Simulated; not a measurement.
CH6AlClO, singlet: at a first-order saddle point.

Input (in.yaml):

```yaml
crystal:
  periodic: [false, false, false]
  atoms:
    - {symbol: Al, position_ang: [-0.368600, -0.144353, 0.253796]}
    - {symbol: Cl, position_ang: [1.874244, -0.502877, 1.543203]}
    - {symbol: C, position_ang: [0.154812, 0.574531, -1.464413]}
    - {symbol: O, position_ang: [-1.403619, 0.716567, 1.283922]}
    - {symbol: H, position_ang: [0.958117, -1.451261, 1.165569]}
    - {symbol: H, position_ang: [-0.261417, -1.764046, 0.535209]}
    - {symbol: H, position_ang: [0.999689, 0.027926, -1.889992]}
    - {symbol: H, position_ang: [0.440471, 1.625863, -1.373329]}
    - {symbol: H, position_ang: [-0.671677, 0.520710, -2.179232]}
    - {symbol: H, position_ang: [-1.721918, 0.396839, 2.125268]}
basis:
  gaussian: {orbitals: def2-TZVPP}
hamiltonian: {xc: pbe}
correlation: {method: rpa}
```

Launched with

```bash
dft run in.yaml --threads 4 --pin off --events-out ev --progress --plain --max-ram 9574MiB
```

What the program printed:

```
Functional definition: PBE
  name "PBE"
  cite "Perdew, Burke & Ernzerhof, Phys. Rev. Lett. 77, 3865 (1996) doi:10.1103/PhysRevLett.77.3865"
  parent pbe
  parameter kappa = 0.804
  parameter beta = 0.06672455060314922
  exchange = pbe_x(kappa = kappa, mu = beta*pi^2/3)
  correlation = pbe_c(beta = beta)
1343 factors; integrals over basis functions are off by at most 1.5e-3 eV
mean field evaluation 1: about -22275.8484 eV, gradient 9.2e1 eV
mean field evaluation 2: about -22275.8429 eV, gradient 9.2e1 eV
mean field evaluation 4: about -22287.6017 eV, gradient 4.6e1 eV
mean field evaluation 8: about -22292.5425 eV, gradient 4.3e-1 eV
mean field evaluation 16: about -22292.5421 eV, gradient 4.8e-4 eV
mean field evaluation 32: about -22213.6932 eV, gradient 1.2e2 eV
mean field -22292.54214719 eV, -819.2358134814 hartree, gradient 2.8e-6 eV, S^2 0.000000; 1 other end points of the search recorded, 0 dependent functions left out
12 core orbitals not correlated: weight in the atoms' cores, before any rotation towards them, 1.000 or more for the frozen orbitals, at most 0.000 for the correlated occupied ones
reference -22251.09163725 eV, -817.7125353373 hartree; 13, 13 occupied and 205, 205 virtual orbitals, 1343 factors
Total energy: -22283.92715160 eV, -818.9192182331 hartree
```

Hardware: 4 CPU threads of an Arm Neoverse V1, shared host. Wall time about 4.5 s.
